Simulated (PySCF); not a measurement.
Here is a job for PySCF.
```python
from pyscf import gto, scf, mcscf, mp
import numpy

mol = gto.M(
    atom='''
C    -0.05774864    0.65750333    0.00623833
O    -0.03498085   -0.74857812   -0.00758921
H    -1.10610419    0.95010140    0.00407242
H     0.88017380   -1.04794998   -0.00613415
H     1.09322934    1.62802731    2.16166724
H     0.43044352    1.07956523   -0.87898825
''',
    basis='def2-svp',
    verbose=3,
)

mf = scf.RHF(mol)
mf.kernel()
mc = mcscf.CASSCF(mf, 4, 6)
mc.fix_spin_(ss=0.0)
noons, natorbs = mcscf.addons.make_natural_orbitals(mp.MP2(mf).run())
mc.kernel(natorbs)
occ = numpy.linalg.eigvalsh(mc.fcisolver.make_rdm1(mc.ci, mc.ncas, mc.nelecas))[::-1]
ss = mc.fcisolver.spin_square(mc.ci, mc.ncas, mc.nelecas)[0]
print('natural occupations', occ.round(4), ' <S^2>', round(ss, 4))
```

Question: Estimate the total energy that CASSCF(6,4)/def2-SVP (PySCF) returns for this input.

Answer: -114.826819 Ha

Question: Predict the natural occupations of the active orbitals from CASSCF(6,4)/def2-SVP.

Answer: 2.00, 2.00, 1.49, 0.51

Question: Predict the SCF-reference dipole moment from CASSCF(6,4)/def2-SVP.

Answer: 3.22 D

Question: Give the SCF-reference HOMO energy at the level CASSCF(6,4)/def2-SVP.

Answer: -8.20 eV

Question: Estimate the number of basis functions that CASSCF(6,4)/def2-SVP returns for this input.

Answer: 48

Question: What SCF-reference HOMO-LUMO gap does CASSCF(6,4)/def2-SVP give?

Answer: 8.31 eV
